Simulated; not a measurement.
The numbers below are computed, except where a source is named.
Species: Es77+. Configuration: [Ar] 3d4.

Level of theory: Dirac Kohn-Sham, LB94 model potential, spin-unpolarised, spherical densities, finite nucleus; open shells fill j = l - 1/2 first; Fermi nuclear charge, rms radius 5.85 fm (estimated from 0.836 A^(1/3) + 0.57 fm) (a radial shooting solver on a logarithmic mesh with Libxc functionals).

Energy parts (eV):
kinetic: 986315.38
electron-nucleus: -1793226.44
Hartree: 79008.38
(The LB94 potential has no energy functional, so no total or exchange-correlation energy is given.)

Orbitals (lengths in bohr, moments of r in powers of bohr):
orbital  occ.  eigenvalue (eV)  <1/r>  small-component weight
1s1/2       2        -145450.5  140.7                1.52e-01
2s1/2       2        -33038.82  36.42                3.66e-02
2p1/2       2        -32256.23  36.49                3.69e-02
2p3/2       4        -26612.33  25.01                3.03e-02
3s1/2       2        -12613.48  13.71                1.37e-02
3p1/2       2        -12289.26  13.66                1.37e-02
3p3/2       4        -10832.61  10.54                1.18e-02
3d3/2       4        -10377.50  10.42                1.16e-02
3d5/2       0        -10080.81  9.844                1.12e-02

The highest occupied level is 3d3/2 at -10377.5 eV. For comparison, the ionisation energy in NIST's Atomic Spectra Database is 10400 eV (theoretical). In exact Kohn-Sham theory the highest level is minus the ionisation energy, but local and semilocal functionals leave it too shallow, through self-interaction and a potential that decays too fast; potentials with the right tail come closer. Summed over all electrons, <r^2> = 0.2388 bohr^2, which gives a Langevin (diamagnetic) susceptibility term of -0.189 x 10^-6 cm^3/mol. The electron density at the nucleus is 1.111e+07 e/bohr^3.

Beside tabulated values, note that spin-unpolarised runs miss the spin-polarisation part of the exchange energy of open shells.

Time and hardware: the calculation behind this needed 0.09 s (wall time) on one thread (processor not recorded).
